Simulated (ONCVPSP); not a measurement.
# Building the ONCV potential for Cr (LDA (Perdew-Wang 92), scalar-relativistic).

ONCVPSP 4.0.1 input, shortened (lines: element, Z, core and valence counts, functional; n l f; lmax; l rc ep ncon nbas qcut; lloc lpopt rc5 dvloc0; l nproj debl; icmod fcfact rcfact), LDA (Perdew-Wang 92), scalar-relativistic:

```
  Cr 24.00    3    5  -001012      upf
    1    0    2.00
    2    0    2.00
    2    1    6.00
    3    0    2.00
    3    1    6.00
    3    2    5.00
    4    0    0.50
    4    1    0.50
    2
    0    1.25    0.00    4    7    9.80
    1    1.80    0.00    4    7    9.00
    2    1.15    0.00    5   10   12.00
    4    5    1.10    0.00
    0    2    2.20
    1    2    3.30
    2    1    1.50
    0    0.00    0.00
```

All-electron outer shells of the reference configuration (LDA (PZ), scalar-relativistic, ld1.x):

| shell | level (eV) | outermost node (bohr) | outermost maximum (bohr) |
| --- | --- | --- | --- |
| 2s | -666.15 | 0.09 | 0.24 |
| 2p | -560.99 | – | 0.20 |
| 3s | -74.29 | 0.36 | 0.78 |
| 3p | -46.08 | 0.33 | 0.80 |
| 4s | -4.71 | 1.12 | 2.71 |
| 3d | -3.84 | – | 0.84 |
| 4p | -1.51 | 1.25 | 3.80 |

(1) Estimate the cutoffs (Ha) at which the residual kinetic energy of the hardest occupied pseudo-wave falls to 1 and 0.1 mHa per electron.

(2) Does the potential have ghost states?

(3) Which valence shell sets the plane-wave cutoff?

Answers

(1) 62 Ha and 72 Ha.

(2) No bound ghost flagged; no localised positive-energy state flagged.

(3) 3d: 62 Ha for 1 mHa per electron, against 34 Ha for 3s.

Its largest configuration-test error is -1.4 meV (3s2 3p6 3d4 4s0 4p0). 1 of 4 tests not solved or not reliable.

The ONCVPSP run behind this took 3.7 s on one thread (processor not recorded).
